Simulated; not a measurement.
Results of a calculation; reference values are marked as such.
Minus the highest occupied eigenvalue as an estimate of the ionisation energy, Se to Se19+. The LB94 potential has the -1/r tail that LDA and GGA lack but no energy functional. Code: a radial shooting solver on a logarithmic mesh with Libxc functionals. Model: scalar-relativistic Kohn-Sham, LB94 model potential, spin-polarised, spherical densities, finite nucleus; open shells are filled with parallel spins first; Fermi nuclear charge, rms radius 4.14 fm.

\begin{tabular}{lrrrrrr}
species & configuration & HOMO & -e(HOMO) (eV) & <r> (bohr) & IE, NIST (eV) & kind \\ \hline
Se & [Ar] 3d10 4s2 4p4 & 4p down & 10.874 & 2.22 & 9.752 & exp. \\
Se+ & [Ar] 3d10 4s2 4p3 & 4p up & 21.104 & 2.09 & 21.20 & exp. \\
Se2+ & [Ar] 3d10 4s2 4p2 & 4p up & 31.792 & 1.96 & 31.70 & exp. \\
Se3+ & [Ar] 3d10 4s2 4p1 & 4p up & 43.517 & 1.85 & 42.947 & exp. \\
Se4+ & [Ar] 3d10 4s2 & 4s & 70.578 & 1.55 & 68.3 & semi-emp. \\
Se5+ & [Ar] 3d10 4s1 & 4s up & 85.777 & 1.50 & 81.83 & exp. \\
Se6+ & [Ar] 3d10 & 3d & 154.35 & 0.614 & 155.33 & exp. \\
Se7+ & [Ar] 3d9 & 3d down & 186.22 & 0.593 & 184 & theory \\
Se8+ & [Ar] 3d8 & 3d down & 219.92 & 0.574 & 219 & theory \\
Se9+ & [Ar] 3d7 & 3d down & 255.36 & 0.556 & 255 & theory \\
Se10+ & [Ar] 3d6 & 3d down & 292.43 & 0.540 & 291 & theory \\
Se11+ & [Ar] 3d5 & 3d up & 339.25 & 0.522 & 343 & theory \\
Se12+ & [Ar] 3d4 & 3d up & 380.47 & 0.509 & 383 & theory \\
Se13+ & [Ar] 3d3 & 3d up & 423.25 & 0.496 & 426 & theory \\
Se14+ & [Ar] 3d2 & 3d up & 467.55 & 0.484 & 473 & theory \\
Se15+ & [Ar] 3d1 & 3d up & 513.29 & 0.473 & 517 & theory \\
Se16+ & [Ar] & 3p & 649.97 & 0.505 & 651 & semi-emp. \\
Se17+ & [Ne] 3s2 3p5 & 3p down & 694.27 & 0.498 & 693 & semi-emp. \\
Se18+ & [Ne] 3s2 3p4 & 3p down & 739.32 & 0.491 & 740 & semi-emp. \\
Se19+ & [Ne] 3s2 3p3 & 3p up & 792.16 & 0.485 & 798 & semi-emp. \\
\end{tabular}

Reference values: NIST Atomic Spectra Database (exp. = measured, semi-emp. = semi-empirical, theory = theoretical value adopted there). Open shells are spherical and high-spin; term and fine-structure splittings are not resolved.

Timing: 20 timed runs behind this took 0.07 to 2.6 s of wall time each (median 0.095 s), on one thread (processor not recorded).
